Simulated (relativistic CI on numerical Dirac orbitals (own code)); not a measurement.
What each ingredient does to the levels of Es97+

Base calculation: Dirac-Coulomb-Breit CI, KLI orbitals optimised for each configuration, QED by a radiative potential, unscaled Slater integrals.

CI space: 1s2, 1s.2s, 1s.2p, 1s.3s, 1s.3p, 1s.3d, 1s.4s, 1s.4p, 1s.4d, 1s.4f, 1s.5s, 1s.5p, 1s.5d, 1s.5f, 1s.5g, 1s.6s, 1s.6p, 1s.6d, 2s2. Levels of other configurations are missing.

Variants: (1) P86 correlation estimate; (2) non-relativistic limit; (3) one mean potential for all configurations. Shifts of the energy above 1s2 1S_0, in eV, for the lowest level and the first level of each name with at least 55 % of one term (blank where a level changes its place among those of its configuration and J or its character, or is not in the variant):

| Level | Base | Δ(1) | Δ(2) | Δ(3) |
| --- | --- | --- | --- | --- |
| 1s2 1S_0 | 0 | 0 | 0 | 0 |
| 1s.2s 3S_1 | 114078 | +2 | -15260 | -3 |
| 1s.2p 3P°_1 | 114221 | +2 | -15305 | -4 |
| 1s.2p 3P°_0 | 114378 | +2 | -15461 | -4 |
| 1s.2s 1S_0 | 114395 | +2 | -15460 | -1 |
| 1s.2p 3P°_2 | 120524 | +2 | -21607 | -3 |
| 1s.2p 1P°_1 | 120593 | +2 | -21586 | -3 |
| 1s.3s 3S_1 | 137228 | +3 | -20144 | -3 |
| 1s.3p 3P°_1 | 137262 | +3 | -20151 | -4 |
| 1s.3p 3P°_0 | 137302 | +3 | -20190 | -4 |
| 1s.3s 1S_0 | 137311 | +3 | -20197 | -3 |
| 1s.3p 3P°_2 | 139143 | +3 | -22032 | -3 |
| 1s.3d 3D_2 | 139150 | +3 | -22022 | -3 |
| 1s.3d 3D_1 | 139160 | +3 | -22032 | -3 |
| 1s.3p 1P°_1 | 139165 | +3 | -22030 | -3 |
| 1s.3d 3D_3 | 139605 | +3 | -22477 | -3 |
| 1s.3d 1D_2 | 139611 | +3 | -22482 | -3 |
| 1s.4s 3S_1 | 145022 | +3 | -21559 | -3 |
| 1s.4p 3P°_1 | 145035 | +3 | -21561 | -3 |
| 1s.4p 3P°_0 | 145050 | +3 | -21576 | -4 |
| 1s.4s 1S_0 | 145055 | +3 | -21580 | -3 |
| 1s.4p 3P°_2 | 145816 | +3 | -22342 | -3 |

At this charge energies of transitions that change n are usually good to better than 1 %, and those within a shell (Δn = 0) to a few per cent.

Ionisation energy from the two ground configurations alone: base 154336 eV. The NIST ASD value (theoretical) is 154344 eV.

LS names give the leading component of a level, which can be under half, so a name can repeat, a term be missing and a line seem to break the LS rules.

Time and hardware: 4 timed runs behind this took 0.27 to 2.2 s of wall time each, on one thread (processor not recorded).
